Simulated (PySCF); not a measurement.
Isomers of C5H13NSi, mass 115.082 u with the commonest isotopes. Computed with B3LYP/def2-SVPD in PySCF (dipole) on a GFN2-xTB geometry, gas phase. One conformer each, none proved a minimum here; rigid rotors.

Question: Order these by rotational constant B, smallest first.
A. `[NH2:1][SiH:2]1[CH2:3][CH2:4][CH2:5][CH2:6][CH2:7]1` with H–N1–Si2–C3 -168° and 55°, N1–Si2–C3–C4 76°, Si2–C3–C4–C5 54°, C3–C4–C5–C6 -71°, C4–C5–C6–C7 71°
B. `[CH3:1][C:2]1([SiH2:3][NH2:4])[CH2:5][CH2:6][CH2:7]1` with C1–C2–Si3–N4 66°, C2–Si3–N4–H -46° and 177°, C1–C2–C5–C6 129°, C2–C5–C6–C7 -13°, C5–C6–C7–C2 13°, C1–C2–C7–C6 -130°
C. `[CH3:1][C@@H:2]1[CH2:3][CH2:4][CH2:5][N:6]1[SiH3:7]` with C1–C2–C3–C4 -125°, C2–C3–C4–C5 26°, C3–C4–C5–N6 -39°, C4–C5–N6–Si7 -155°
D. `[CH3:1][NH:2][Si@H:3]1[CH2:4][C@H:5]([CH3:6])[CH2:7]1` with C1–N2–Si3–C4 93°, N2–Si3–C4–C5 121°, Si3–C4–C5–C6 104°, C4–C5–C7–Si3 14°, N2–Si3–C7–C5 -134°
E. `[CH3:1][CH2:2][C@@H:3]1[CH2:4][CH2:5][SiH2:6][NH:7]1` with C1–C2–C3–C4 -171°, C2–C3–C4–C5 -162°, C3–C4–C5–Si6 36°, C4–C5–Si6–N7 -19°, C5–Si6–N7–C3 -4°
F. `[CH2:1]=[CH:2][CH2:3][SiH2:4][N:5]([CH3:6])[CH3:7]` with C1–C2–C3–Si4 109°, C2–C3–Si4–N5 -168°, C3–Si4–N5–C6 -37°

Answer: F (961.4 MHz), D (1096 MHz), E (1373 MHz), B (1574 MHz), C (1796 MHz), A (1930 MHz).

Question: Order these by rotational constant C, largest first.
A. `[CH3:1][CH2:2][C@@H:3]1[CH2:4][CH2:5][SiH2:6][NH:7]1` with C1–C2–C3–C4 -171°, C2–C3–C4–C5 -162°, C3–C4–C5–Si6 36°, C4–C5–Si6–N7 -19°, C5–Si6–N7–C3 -4°
B. `[CH3:1][CH2:2][C@H:3]1[CH2:4][Si@@H:5]([NH2:6])[CH2:7]1` with C1–C2–C3–C4 177°, C4–Si5–N6–H 156° and -70°, C2–C3–C4–Si5 136°, C3–C4–Si5–N6 -121°, C4–Si5–C7–C3 10°, C2–C3–C7–Si5 -135°
C. `[NH2:1][SiH:2]1[CH2:3][CH2:4][CH2:5][CH2:6][CH2:7]1` with H–N1–Si2–C3 -168° and 55°, N1–Si2–C3–C4 76°, Si2–C3–C4–C5 54°, C3–C4–C5–C6 -71°, C4–C5–C6–C7 71°
D. `[CH2:1]=[CH:2][CH2:3][SiH2:4][N:5]([CH3:6])[CH3:7]` with C1–C2–C3–Si4 109°, C2–C3–Si4–N5 -168°, C3–Si4–N5–C6 -37°
E. `[CH3:1][C@@H:2]1[CH2:3][CH2:4][CH2:5][N:6]1[SiH3:7]` with C1–C2–C3–C4 -125°, C2–C3–C4–C5 26°, C3–C4–C5–N6 -39°, C4–C5–N6–Si7 -155°
F. `[CH3:1][C:2]1([SiH2:3][NH2:4])[CH2:5][CH2:6][CH2:7]1` with C1–C2–Si3–N4 66°, C2–Si3–N4–H -46° and 177°, C1–C2–C5–C6 129°, C2–C5–C6–C7 -13°, C5–C6–C7–C2 13°, C1–C2–C7–C6 -130°
G. `[CH3:1][NH:2][Si@H:3]1[CH2:4][C@H:5]([CH3:6])[CH2:7]1` with C1–N2–Si3–C4 93°, N2–Si3–C4–C5 121°, Si3–C4–C5–C6 104°, C4–C5–C7–Si3 14°, N2–Si3–C7–C5 -134°

Answer: C (1488 MHz), F (1438 MHz), E (1312 MHz), A (1119 MHz), B (1064 MHz), G (1041 MHz), D (883.2 MHz).

Question: Order these by out-of-plane moment Σ m c² = (Ia + Ib − Ic)/2, smallest first.
A. `[CH3:1][C:2]1([SiH2:3][NH2:4])[CH2:5][CH2:6][CH2:7]1` with C1–C2–Si3–N4 66°, C2–Si3–N4–H -46° and 177°, C1–C2–C5–C6 129°, C2–C5–C6–C7 -13°, C5–C6–C7–C2 13°, C1–C2–C7–C6 -130°
B. `[NH2:1][SiH:2]1[CH2:3][CH2:4][CH2:5][CH2:6][CH2:7]1` with H–N1–Si2–C3 -168° and 55°, N1–Si2–C3–C4 76°, Si2–C3–C4–C5 54°, C3–C4–C5–C6 -71°, C4–C5–C6–C7 71°
C. `[CH2:1]=[CH:2][Si@H:3]([CH2:4][CH3:5])[NH:6][CH3:7]` with C1–C2–Si3–C4 -99°, C2–Si3–C4–C5 58°, C2–Si3–N6–C7 -58°
D. `[CH3:1][CH2:2][C@@H:3]1[CH2:4][CH2:5][SiH2:6][NH:7]1` with C1–C2–C3–C4 -171°, C2–C3–C4–C5 -162°, C3–C4–C5–Si6 36°, C4–C5–Si6–N7 -19°, C5–Si6–N7–C3 -4°
E. `[CH3:1][C@@H:2]1[CH2:3][CH2:4][CH2:5][N:6]1[SiH3:7]` with C1–C2–C3–C4 -125°, C2–C3–C4–C5 26°, C3–C4–C5–N6 -39°, C4–C5–N6–Si7 -155°
F. `[CH3:1][NH:2][Si@H:3]1[CH2:4][C@H:5]([CH3:6])[CH2:7]1` with C1–N2–Si3–C4 93°, N2–Si3–C4–C5 121°, Si3–C4–C5–C6 104°, C4–C5–C7–Si3 14°, N2–Si3–C7–C5 -134°
G. `[CH3:1][CH2:2][C@H:3]1[CH2:4][Si@@H:5]([NH2:6])[CH2:7]1` with C1–C2–C3–C4 177°, C4–Si5–N6–H 156° and -70°, C2–C3–C4–Si5 136°, C3–C4–Si5–N6 -121°, C4–Si5–C7–C3 10°, C2–C3–C7–Si5 -135°
H. `[CH2:1]=[CH:2][CH2:3][SiH2:4][N:5]([CH3:6])[CH3:7]` with C1–C2–C3–Si4 109°, C2–C3–Si4–N5 -168°, C3–Si4–N5–C6 -37°

Answer: D (16.61 u·Å²), C (19.41 u·Å²), H (25.05 u·Å²), E (27.58 u·Å²), F (29.62 u·Å²), G (40.58 u·Å²), B (47.19 u·Å²), A (62.09 u·Å²).

| SMILES | point group | Ia (u·Å²) | Ib (u·Å²) | Ic (u·Å²) | κ | μa (D) | μb (D) | μc (D) |
| --- | --- | --- | --- | --- | --- | --- | --- | --- |
| CC[C@@H]1CC[SiH2]N1 | C1 | 116.99 | 368.03 | 451.78 | -0.84 | 0.72 | 0.25 | 0.37 |
| N[SiH]1CCCCC1 | Cs | 172.14 | 261.89 | 339.64 | -0.39 | 0.59 | 0.00 | 0.35 |
| CN[Si@H]1C[C@H](C)C1 | C1 | 83.70 | 461.10 | 485.56 | -0.98 | 0.79 | 0.19 | 0.87 |
| CC[C@H]1C[Si@@H](N)C1 | C1 | 101.84 | 454.16 | 474.83 | -0.98 | 1.11 | 0.14 | 0.08 |
| C=CC[SiH2]N(C)C | C1 | 96.66 | 525.64 | 572.21 | -0.96 | 0.90 | 0.68 | 0.15 |
| CC1([SiH2]N)CCC1 | C1 | 154.54 | 321.06 | 351.42 | -0.85 | 0.57 | 0.73 | 0.18 |
| C[C@@H]1CCCN1[SiH3] | C1 | 158.96 | 281.35 | 385.15 | -0.48 | 1.11 | 0.02 | 0.10 |
| C=C[Si@H](CC)NC | C1 | 204.37 | 326.75 | 492.30 | -0.28 | 0.40 | 0.47 | 0.05 |

Timing: 8 timed runs behind this (TDDFT B3LYP/def2-SVPD; inputs of 20 atoms) took 47 s to 2.2 min of wall time each (median 69 s), on one thread of various Arm Neoverse and Intel Xeon processors. The hosts were shared with other jobs, which can slow a run.
